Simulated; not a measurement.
Cost and result for the atomization energy of C2H5BOSi (10 atoms, 9 bonds).

Cartesian coordinates in Å:
```
B 0.555 1.543 0.197
C 0.399 0.065 -0.096
C 1.478 -0.554 -0.535
Si -1.197 -0.869 0.133
O 2.420 -1.088 -0.916
H -0.389 2.159 0.598
H 1.605 2.091 0.031
H -1.622 -0.782 1.552
H -1.002 -2.294 -0.239
H -2.248 -0.272 -0.726
```

Charge 0, multiplicity 1. The bonds changed during the relaxation, so this is another structure than the one it started from. All single points use the PBE0-D4/def2-TZVP geometry. Program: an electronic-structure code. All runs use 2 threads of an INTEL XEON PLATINUM 8581C on a shared host. Times are those of one run each, without the atoms' runs, and a repeat can differ threefold. Electronic energies, without spin–orbit coupling; frozen cores. CCSD(T)/CBS adds CCSD(T) − MP2 in def2-TZVPP to the MP2 limit, and its time is that of the two runs behind it. T1 = 0.016. B3LYP takes the VWN-RPA correlation (the form of Gaussian; ORCA's B3LYP/G). HSE06 is the plane-wave form, built on full-range PBE exchange.

CCSD(T)/CBS is a level of theory with its own doubt, some kJ/mol a heavy atom from the limit and from the frozen cores, so smaller differences don't rank the functionals.

```
                             level  functions  wall time  atomization (kcal/mol)  difference from CCSD(T)/CBS  per bond
            LDA (SPW92)/def2-TZVPP        236      2.3 s                  1076.2                        139.5      15.5
               HSE06-D4/def2-TZVPP        236      3.2 s                   946.6                          9.9       1.1
           CAM-B3LYP-D4/def2-TZVPP        236      3.2 s                   946.2                          9.5       1.1
                  CCSD(T)/def2-SVP         99      3.9 s                   894.5                        -42.2      -4.7
r2SCAN-D4/def2-TZVPP (with forces)        236        4 s                   950.3                         13.6       1.5
 B3LYP-D4/def2-TZVPP (with forces)        236      4.3 s                   944.6                          7.9       0.9
                 B2PLYP/def2-TZVPP        236      5.5 s                   935.6                         -1.1      -0.1
                ωB97X-V/def2-TZVPP        236      6.5 s                   944.2                          7.5       0.8
                 B97M-V/def2-TZVPP        236      7.5 s                   949.0                         12.3       1.4
  ωB97M-V/def2-TZVPP (with forces)        236      9.5 s                   945.1                          8.4       0.9
                    MP2/def2-QZVPP        448       20 s                   950.6                         13.9       1.5
                CCSD(T)/def2-TZVPP        236    3.3 min                   914.4                        -22.3      -2.5
                 CCSD(T)/CBS(def2)          –    3.6 min                   936.7                          0.0       0.0
```

The D4 term adds +7.9 kcal/mol with B3LYP and +4.1 kcal/mol with PBE0; it sums over pairs of atoms, weighted by their polarisabilities, and B3LYP, whose exchange is more repulsive, gets the larger term. From PBE to PBE0 (25 % exact exchange), in def2-TZVPP and without D4, the atomization energy moves by −19.3 kcal/mol: exact exchange takes away binding that semilocal exchange gives to molecules. At CCSD(T), def2-SVP lies −42.2 kcal/mol from the extrapolated value and def2-TZVPP −22.3 kcal/mol: correlation converges slowly with the basis, and small sets miss more of it in the bonded molecule than in its fragments.

Wall times of runs on species here (10 atoms): PBE0-D4/def2-SVP single point, 0.9 s; CAM-B3LYP-D4/def2-TZVPP single point, 3.2 s; B3LYP-D4/def2-TZVPP single point, 4.3 s; PBE0-D4/def2-QZVPP single point, 8 s; MP2/def2-QZVPP single point, 20 s; CCSD(T)/def2-TZVPP single point, 3.3 min. They ran on 2 threads of Intel Xeon Platinum 8581C. The machines were shared with other jobs. The program was a development build.
